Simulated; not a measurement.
Isolated molecules relaxed with PBE0-D4/def2-TZVP; ΔE leaves out vibrations. CBS: MP2 limit from def2 TZ/QZ plus the TZ coupled-cluster correction, frozen cores. Double bonds are as drawn, so ΔE can hold a change between cis and trans. DFT in def2-TZVPP. B3LYP here is the variant with VWN-RPA as its local correlation; programs differ in this. For Br outer-core shells are correlated without core-valence functions, which leaves a few kJ/mol of doubt a bond. Scalar relativity is left out up to krypton.

Consider the formal exchange of groups at the Si–F bond: `C[Si](F)(F)[SiH3]` + `F/C(Br)=C\[SiH3]` → `C[Si](F)([SiH3])[SiH3]` + `F/C=C(\F)Br`.

| level | ΔE (eV) | difference from CCSD(T)/CBS |
| --- | --- | --- |
| PBE-D4 | 2.45 | -0.39 |
| PBE0-D4 | 2.56 | -0.28 |
| B3LYP-D4 | 2.70 | -0.14 |
| ωB97X-V | 2.69 | -0.15 |
| ωB97M-V | 2.80 | -0.04 |
| B2PLYP | 2.84 | 0.00 |
| PBE | 2.47 | -0.37 |
| PBE0 | 2.58 | -0.26 |
| B3LYP | 2.72 | -0.12 |
| HF/def2-TZVPP | 2.94 | 0.10 |
| CCSD/def2-TZVPP | 2.83 | -0.01 |
| HF/def2-QZVPP | 2.96 | 0.12 |
| SCS-MP2/def2-QZVPP | 2.98 | 0.14 |
| HF/CBS(def2) | 2.96 | 0.12 |
| MP2/CBS(def2) | 3.03 | 0.19 |
| CCSD/CBS(def2) | 2.87 | 0.03 |
| CCSD(T)/CBS | 2.84 | 0 |

Largest T1 diagnostic among the species: 0.013.

From PBE to PBE0 (25 % exact exchange), in def2-TZVPP and without D4, ΔE moves by +0.11 eV.

CCSD(T)/CBS has its own doubt, a few kJ/mol and more with outer-core shells, so smaller differences from it don't rank the levels.

Wall-clock times of runs on species here (6 to 14 atoms): PBE0-D4/def2-TZVPP single point (4 runs), 2.3 to 6.5 s each on 2 to 4 threads, plus one NVIDIA H100 GPU for one of the runs; PBE0-D4/def2-TZVP vibrational analysis (2 runs), 2.3 to 2.6 min each on 4 threads. They ran on various AMD EPYC, Arm Neoverse and Intel Xeon processors (where recorded). Some hosts and some GPUs were shared, and the program was a development build.
